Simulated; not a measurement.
Reactions of C3H7FS (`CSC(C)F`).

Program: an electronic-structure code. Geometries: PBE0-D4/def2-TZVP. ΔE: electronic, gas phase. CCSD(T)/CBS is the MP2 limit (def2-TZVPP, def2-QZVPP) plus CCSD(T) − MP2 in def2-TZVPP, frozen cores. This one scheme is used for every species, atoms too. Open shells (•) are unrestricted, without spin–orbit coupling. Spin–orbit coupling would lower the free atoms: a little for C, F, S. Each species was taken in one conformer, which may not be the lowest.

```tsv
reaction	CCSD(T)/CBS(def2) (eV)
`CSC(C)F` + `BN` → `BNC(C)F` + CH₃SH	0.01
`CSC(C)F` + H₂S → `CSC(C)S` + H–F	?
`CSC(C)F` + `N[SiH](N)O` → `CO[SiH](N)N` + `CC(F)S`	0.56
`CSC(C)F` → 3 C• + F• + 7 H• + S•	46.57
`CSC(C)F` → `FCCCS`	0.04
```

**Question.** Fill in the missing values. (Estimate.)

**Answer.** Computed: `CSC(C)F` + H₂S → `CSC(C)S` + H–F: -0.27 eV.

Largest T1 diagnostic: 0.012, for `BN`.

Wall times of runs on species here: CCSD(T)/def2-TZVPP single point (11 runs), 0.25 s to 7.5 min each. They ran on 2 to 4 threads of various AMD EPYC, Arm Neoverse and Intel Xeon processors (where recorded), plus one NVIDIA H100 GPU for one of the runs. Some shared hosts and GPUs; development build.
